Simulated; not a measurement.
## Nudged elastic band run: BrH₆OPSi

Input file:

```yaml
crystal:
  periodic: [false, false, false]
  atoms:
    - { symbol: Si, position_ang: [-1.256728, -0.755642, 1.080774] }
    - { symbol: Br, position_ang: [-0.410302, -2.107225, -0.489507] }
    - { symbol: H, position_ang: [-2.193384, -1.612861, 1.861216] }
    - { symbol: H, position_ang: [-1.935104, 0.379461, 0.419557] }
    - { symbol: O, position_ang: [-0.061388, -0.124595, 2.033302] }
    - { symbol: H, position_ang: [2.031493, 0.671396, -1.03691] }
    - { symbol: P, position_ang: [0.855092, 1.28333, -1.565671] }
    - { symbol: H, position_ang: [0.454094, -0.740808, 2.56286] }
    - { symbol: H, position_ang: [1.567617, 2.421423, -2.057675] }
    - { symbol: H, position_ang: [0.948509, 0.585521, -2.808045] }
basis:
  gaussian: { orbitals: def2-SVP }
hamiltonian:
  xc: pbe0
neb:
  order_check: false
  images: 7
  f_tol: 0.5
  max_iterations: 60
  final_atoms:
    - { symbol: Si, position_ang: [-1.03489693, 0.26651901, 0.47256868] }
    - { symbol: Br, position_ang: [2.21471088, -2.22274321, 0.31726027] }
    - { symbol: H, position_ang: [-1.93299224, -0.84302151, 0.02541578] }
    - { symbol: H, position_ang: [-1.84225244, 1.46979764, 0.80550223] }
    - { symbol: O, position_ang: [-0.14902927, -0.098652, 1.82327918] }
    - { symbol: H, position_ang: [1.80395445, -1.21629786, -0.64057042] }
    - { symbol: P, position_ang: [0.37954502, 0.61553483, -1.27713794] }
    - { symbol: H, position_ang: [0.48823452, -0.82215713, 1.74158495] }
    - { symbol: H, position_ang: [0.69058151, 1.97850223, -1.0059355] }
    - { symbol: H, position_ang: [-0.61795649, 0.87251799, -2.26206623] }
  initial_path:
    images:
      - { positions_ang: [[-1.256728, -0.755642, 1.080774], [-0.410302, -2.107225, -0.489507], [-2.193384, -1.612861, 1.861216], [-1.935104, 0.379461, 0.419557], [-0.061388, -0.124595, 2.033302], [2.031493, 0.671396, -1.03691], [0.855092, 1.28333, -1.565671], [0.454094, -0.740808, 2.56286], [1.567617, 2.421423, -2.057675], [0.948509, 0.585521, -2.808045]] }
      - { positions_ang: [[-1.16446091, -0.59927157, 0.97031251], [-0.07448858, -2.08367859, -0.37657348], [-2.08980186, -1.50056765, 1.43005383], [-1.86628259, 0.562151, 0.50577214], [-0.10754712, -0.12395303, 2.05265154], [1.96625235, 0.37720204, -1.03737251], [0.80228335, 1.190809, -1.45167061], [0.44466524, -0.74309621, 2.52176103], [1.38608371, 2.36583505, -1.95126925], [0.70319541, 0.55456996, -2.66376419]] }
      - { positions_ang: [[-1.07219381, -0.44290114, 0.85985101], [0.26132484, -2.06013218, -0.26363997], [-1.98621971, -1.3882743, 0.99889167], [-1.79746118, 0.744841, 0.59198727], [-0.15370623, -0.12331106, 2.07200108], [1.90101169, 0.08300809, -1.03783503], [0.7494747, 1.098288, -1.33767023], [0.43523648, -0.74538442, 2.48066206], [1.20455042, 2.3102471, -1.84486349], [0.45788181, 0.52361893, -2.51948338]] }
      - { positions_ang: [[-0.97992672, -0.28653071, 0.74938952], [0.59713827, -2.03658576, -0.15070645], [-1.88263757, -1.27598096, 0.5677295], [-1.72863978, 0.927531, 0.67820241], [-0.19986535, -0.12266909, 2.09135062], [1.83577104, -0.21118587, -1.03829754], [0.69666605, 1.00576699, -1.22366984], [0.42580771, -0.74767263, 2.43956308], [1.02301713, 2.25465915, -1.73845774], [0.21256822, 0.49266789, -2.37520256]] }
      - { positions_ang: [[-0.88765963, -0.13016028, 0.63892802], [0.93295169, -2.01303935, -0.03777294], [-1.77905542, -1.16368761, 0.13656734], [-1.65981837, 1.110221, 0.76441755], [-0.24602446, -0.12202712, 2.11070016], [1.77053038, -0.50537983, -1.03876005], [0.64385739, 0.91324599, -1.10966945], [0.41637895, -0.74996084, 2.39846411], [0.84148384, 2.19907119, -1.63205198], [-0.03274537, 0.46171686, -2.23092175]] }
      - { positions_ang: [[-0.92446896, -0.03099046, 0.59733819], [1.25339149, -2.06546532, 0.05098536], [-1.81753963, -1.08352108, 0.10877945], [-1.70542689, 1.20011516, 0.77468872], [-0.22177566, -0.11618334, 2.03884491], [1.7788864, -0.68310934, -0.93921265], [0.5777793, 0.8388182, -1.15153657], [0.43434284, -0.76800991, 2.23424432], [0.80375826, 2.14392895, -1.47552286], [-0.17904815, 0.56441714, -2.23870787]] }
      - { positions_ang: [[-0.96127828, 0.06817936, 0.55574835], [1.57383128, -2.11789128, 0.13974366], [-1.85602383, -1.00335456, 0.08099156], [-1.7510354, 1.29000932, 0.78495989], [-0.19752687, -0.11033956, 1.96698967], [1.78724242, -0.86083884, -0.83966524], [0.51170121, 0.76439041, -1.1934037], [0.45230673, -0.78605898, 2.07002453], [0.76603267, 2.08878671, -1.31899374], [-0.32535093, 0.66711743, -2.24649399]] }
      - { positions_ang: [[-0.99808761, 0.16734918, 0.51415852], [1.89427108, -2.17031724, 0.22850197], [-1.89450804, -0.92318803, 0.05320367], [-1.79664392, 1.37990348, 0.79523106], [-0.17327807, -0.10449578, 1.89513442], [1.79559843, -1.03856835, -0.74011783], [0.44562311, 0.68996262, -1.23527082], [0.47027063, -0.80410805, 1.90580474], [0.72830709, 2.03364447, -1.16246462], [-0.47165371, 0.76981771, -2.25428011]] }
      - { positions_ang: [[-1.03489693, 0.26651901, 0.47256868], [2.21471088, -2.22274321, 0.31726027], [-1.93299224, -0.84302151, 0.02541578], [-1.84225244, 1.46979764, 0.80550223], [-0.14902927, -0.098652, 1.82327918], [1.80395445, -1.21629786, -0.64057042], [0.37954502, 0.61553483, -1.27713794], [0.48823452, -0.82215713, 1.74158495], [0.69058151, 1.97850223, -1.0059355], [-0.61795649, 0.87251799, -2.26206623]] }
```

Launched with:

```bash
$ dft run input.yaml --threads 2 --pin off --max-ram 3072MiB --backend cpu --events-out ev --progress --plain --runs-dir out
```

Output, in part (warnings, iteration lines, the closing report on the highest movable image, with atoms numbered from 0):

```
NEB end point (image 0): max|allowed force component| = 2.100e-2 eV/Å (the criterion of neb.relax_end_points is 1.000e-1)
NEB end point (image 8): max|allowed force component| = 1.547e-2 eV/Å (the criterion of neb.relax_end_points is 1.000e-1)
NEB iter   1: max|band force component| = 3.121e0 eV/Å  barrier→ = 2.4707 eV  barrier← = 1.8548 eV  Δτ_max = 0.2000 Å  (220 SCF iters)
NEB iter   2: max|band force component| = 1.797e0 eV/Å  barrier→ = 1.7694 eV  barrier← = 1.1535 eV  Δτ_max = 0.2000 Å  (192 SCF iters)
NEB iter   3: max|band force component| = 3.443e0 eV/Å  barrier→ = 1.6550 eV  barrier← = 1.0391 eV  Δτ_max = 0.0995 Å  (186 SCF iters)
NEB iter   4: max|band force component| = 9.444e-1 eV/Å  barrier→ = 1.4217 eV  barrier← = 0.8057 eV  Δτ_max = 0.2000 Å  (177 SCF iters)
NEB iter   5: max|band force component| = 1.124e0 eV/Å  barrier→ = 1.4123 eV  barrier← = 0.7964 eV  Δτ_max = 0.1002 Å  (184 SCF iters)
NEB iter   6: max|band force component| = 5.550e-1 eV/Å  barrier→ = 1.2918 eV  barrier← = 0.6759 eV  Δτ_max = 0.2000 Å  (174 SCF iters)
NEB iter   7: max|band force component| = 1.089e0 eV/Å  barrier→ = 1.1399 eV  barrier← = 0.5239 eV  Δτ_max = 0.1002 Å  (174 SCF iters)
NEB iter   8: max|band force component| = 4.769e-1 eV/Å  barrier→ = 1.0689 eV  barrier← = 0.4530 eV  CI = image 5  Δτ_max = 0.0000 Å  (347 SCF iters)
Total energy: -89325.50385825 eV, -3282.6517197896 hartree
Atom 0 at    -0.957790     0.051666     0.638278 Å, force     0.200035    -0.118248     0.231673 eV/Å
Atom 1 at     1.014403    -2.144830     0.003761 Å, force    -0.082764    -0.306650    -0.059510 eV/Å
Atom 2 at    -1.828928    -1.008398     0.099010 Å, force    -0.150473     0.009507    -0.084020 eV/Å
Atom 3 at    -1.693879     1.336764     0.820474 Å, force    -0.047334    -0.015872    -0.001373 eV/Å
Atom 4 at    -0.093274    -0.134858     2.016922 Å, force    -0.215687     0.467649     0.261186 eV/Å
Atom 5 at     1.747153     0.024308    -0.833878 Å, force     0.248718     0.282143     0.032747 eV/Å
Atom 6 at     0.494250     0.617786    -1.061871 Å, force     0.170852    -0.037284     0.025181 eV/Å
Atom 7 at     0.525791    -0.880631     1.945231 Å, force     0.074939    -0.300155    -0.153776 eV/Å
Atom 8 at     0.667902     2.012782    -1.304384 Å, force    -0.110819     0.054916    -0.116803 eV/Å
Atom 9 at     0.124271     0.125411    -2.323641 Å, force    -0.087467    -0.036005    -0.135305 eV/Å
Dipole moment:    -0.244916     1.092938    -0.650481 e Å
```

The forces met the threshold. The threshold of 0.5 eV/Å is loose, so the images may lie well off the minimum-energy path. The order of the stationary point at the top wasn't checked. The orbitals stay closed-shell, which can raise the energy where a bond breaks towards radicals; this wasn't checked here.

Final band (atoms are numbered from 1 in the order of the input):

```
image  path coordinate (Å)  energy (eV)  Si1–Br2 (Å)  H6–P7 (Å)  Si1–P7 (Å)
    0                 0.00         0.00         2.24       1.43        3.95
    1                 0.95         0.01         2.24       1.43        3.91
    2                 1.91         0.17         2.25       1.42        3.44
    3                 2.86         0.79         2.32       1.41        2.93
    4                 3.81         0.97         2.54       1.41        2.43
    5                 4.75         1.07         3.02       1.40        2.31
    6                 5.63         0.97         3.37       1.81        2.31
    7                 6.52         0.66         3.81       2.30        2.29
    8                 7.41         0.62         4.10       2.41        2.28
```

Run time: 2.5 min on 2 threads of Arm Neoverse V2 (shared host), peak memory 0.29 GiB.
